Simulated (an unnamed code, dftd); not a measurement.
System: C$_{2}$H$_{8}$Si, charge 0, singlet. C2H8Si (SMILES C[SiH2]C).
B3LYP-D3(BJ)/def2-TZVP minimum from the unnamed code:
```
Si
H 1 1.4862
H 1 1.4862 2 107.49
C 1 1.8768 2 109.51 3 -118.89
H 4 1.0916 1 111.20 2 58.82
H 4 1.0922 5 107.90 1 -121.83
H 4 1.0922 5 107.90 6 -116.34
C 1 1.8768 2 109.51 3 118.89
H 8 1.0916 1 111.20 2 -58.82
H 8 1.0922 9 107.90 1 -121.83
H 8 1.0922 9 107.90 10 -116.34
```
Charge 0, spin multiplicity 1.

Wanted: enthalpy of formation at 298 K (by atomisation, with harmonic B3LYP-D3(BJ) thermal terms and the atoms' measured values of the G2/97 table; no spin-orbit terms), in kcal/mol. UHF or UKS for unpaired electrons; spin-orbit terms are left out. Correlated methods leave the cores frozen. Rows without X2C or -DK are non-relativistic. CBS(X,Y): correlation extrapolated as X^-3, Hartree-Fock from the larger set (Q,5: extrapolated as (X+1)exp(-9√X)). A bracket is a step between two methods taken in the basis named. The functionals are non-relativistic, so their misses hold any scalar relativity. '+ core + X2C': CCSD(T) terms for core correlation (cc-pwCVTZ, 1s frozen past Ne) and scalar relativity (cc-pVTZ-DK). Where a partner has so few electrons that a lower coupled-cluster level is exact, that level stands in.

| level | program | enthalpy of formation at 298 K (kcal/mol) | difference against the last row |
|---|---|---|---|
| HF/cc-pV(5+d)Z | unnamed code | 187.8 | 210.5 |
| r2SCAN-D3(BJ)/def2-TZVPD | unnamed code + dftd3 | -21.3 | 1.4 |
| PBE0-D4/def2-TZVPD | unnamed code + dftd4 | -18.6 | 4.1 |
| MP2/cc-pV(5+d)Z | unnamed code | -18.0 | 4.7 |
| CCSDT(Q)/cc-pV(D+d)Z | unnamed code | 41.1 | 63.8 |
| CCSD(T)/CBS(cc-pV(Q+d)Z,cc-pV(5+d)Z) + [CCSDT(Q) - CCSD(T)]/cc-pV(D+d)Z + core + X2C | unnamed code | -22.7 | 0.0 |
